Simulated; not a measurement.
**Cost against result**

Saddle point of CH₅BF₂, closed shell (CH₃BF₂ ([CH3][B]([F])[F]) + H₂ → BHF₂ ([F][BH][F]) + CH₄; bonds formed: B1–H6, C2–H5; bonds broken: B1–C2, H5–H6), PBE0-D4/def2-TZVP structure:

```
9
angstrom
B -0.2306 -0.7738 0.2734
C 0.0416 0.8540 -0.3241
F -0.6973 -1.5461 -0.7358
F -0.9340 -0.7102 1.4282
H 0.9009 -0.1963 0.1733
H 1.0119 -1.1857 0.5678
H -1.0267 0.9912 -0.5123
H 0.3624 1.6029 0.4003
H 0.5717 0.9639 -1.2707
```

Barriers are electronic and count from the start structure reached by relaxing down the imaginary mode.

Computed with an electronic-structure code (basis: as named in each row); correlated methods freeze the cores. B3LYP uses VWN-RPA correlation. Extrapolation: Hartree–Fock as exp(−7.88 √X), correlation as X^−2.97.

Times are rough, for one single point on 4 threads of a shared host (Arm Neoverse V1).

The estimate by CCSD(T) at an estimated basis limit (MP2 extrapolated from triple and quadruple zeta, plus CCSD(T) − MP2 in triple zeta) is 2.135 eV.

```tsv
method	basis	time (s)	barrier (eV)	method less estimate
HF	STO-3G	under 1	4.493	2.358
PBE-D4	STO-3G	under 1	3.517	1.382
B3LYP-D4	6-31G	under 1	2.260	0.125
PBE-D4	def2-SVP	under 1	1.601	-0.534
PBE0-D4	def2-SVP	under 1	1.722	-0.413
SPW92	def2-SVP	under 1	1.196	-0.938
SPW92	def2-TZVPP	under 1	1.316	-0.819
BLYP-D4	def2-TZVPP	2	2.017	-0.118
CCSD(T)	def2-SVP	2	2.121	-0.014
wB97M-V	def2-SVP	2	1.890	-0.245
BHLYP-D4	def2-TZVPP	3	2.236	0.101
PBE0-D4	def2-TZVPP	3	1.849	-0.286
B3LYP-D4	def2-TZVPP	3	2.076	-0.059
PBE-D4	def2-TZVPP	4	1.727	-0.408
PBE-QIDH	def2-TZVPP	4	1.998	-0.137
r2SCAN-D4	def2-TZVPP	4	1.853	-0.281
r2SCAN0-D4	def2-TZVPP	4	1.941	-0.194
B2PLYP	def2-TZVPP	5	2.127	-0.008
CAM-B3LYP-D4	def2-TZVPP	5	2.080	-0.055
RPA on PBE	def2-TZVPP	5	2.145	0.010
B97M-V	def2-TZVPP	6	1.952	-0.183
wB97X-V	def2-TZVPP	6	2.066	-0.068
wB97M-V	def2-TZVPP	6	2.067	-0.068
MP2	def2-QZVPP	19	2.110	-0.025
CCSD(T)	def2-TZVPP	53	2.140	0.005
```

All methods are single points on the PBE0-D4 structures.

The T1 diagnostic stays at or below 0.013.

Labels in which every atom is bracketed show which atoms are joined, not bond orders.
